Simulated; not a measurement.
Yb45+, 25 electrons, occupied as [Ne] 3s2 3p4 3d7 4d2 (not the ground configuration). All-electron calculation, Dirac Kohn-Sham, LDA (Slater exchange, Perdew-Wang correlation), spin-unpolarised, spherical densities, finite nucleus; open shells fill j = l - 1/2 first; Fermi nuclear charge, rms radius 5.3108 fm. Program: a radial shooting solver on a logarithmic mesh with Libxc functionals.

Radial electron density D(r) = 4 pi r^2 rho(r):

```
   r/bohr * D(r) (the largest magnitude, 120, reaches the edge; | marks zero)
 0.001298 |   *
 0.001463 |    *
  0.00165 |     *
  0.00186 |      *
 0.002097 |        *
 0.002365 |         *
 0.002645 |           *
 0.002982 |             *
 0.003362 |               *
 0.003791 |                  *
 0.004274 |                     *
 0.004819 |                        *
 0.005434 |                           *
 0.006078 |                              *
 0.006853 |                                 *
 0.007726 |                                    *
 0.008711 |                                       *
 0.009822 |                                         *
  0.01107 |                                           *
  0.01249 |                                           *
  0.01397 |                                            *
  0.01575 |                                           *
  0.01775 |                                          *
  0.02002 |                                        *
  0.02257 |                                      *
  0.02545 |                                     *
  0.02869 |                                     *
  0.03209 |                                       *
  0.03618 |                                         *
   0.0408 |                                             *
    0.046 |                                                 *
  0.05186 |                                                    *
  0.05848 |                                                      *
  0.06593 |                                                      *
  0.07375 |                                                   *
  0.08315 |                                               *
  0.09375 |                                          *
   0.1057 |                                      *
   0.1192 |                                    *
   0.1344 |                                   *
   0.1515 |                                    *
   0.1695 |                                    *
   0.1911 |                                 *
   0.2154 |                            *
   0.2429 |                      *
   0.2739 |               *
   0.3088 |          *
   0.3482 |      *
   0.3894 |    *
   0.4391 |  *
    0.495 | *
   0.5582 |*
   0.6293 |*
   0.7096 *
      0.8 *
   0.8948 *
    1.009 *
    1.138 *
```

D(r) has 3 maxima, at r = 0.0134, 0.0609, 0.158 bohr, and minima at 0.0271, 0.128 bohr, inside which lie 2.06, 11.98 electrons.

Run time: the run behind this needed 0.06 s of wall time on one thread (processor not recorded).
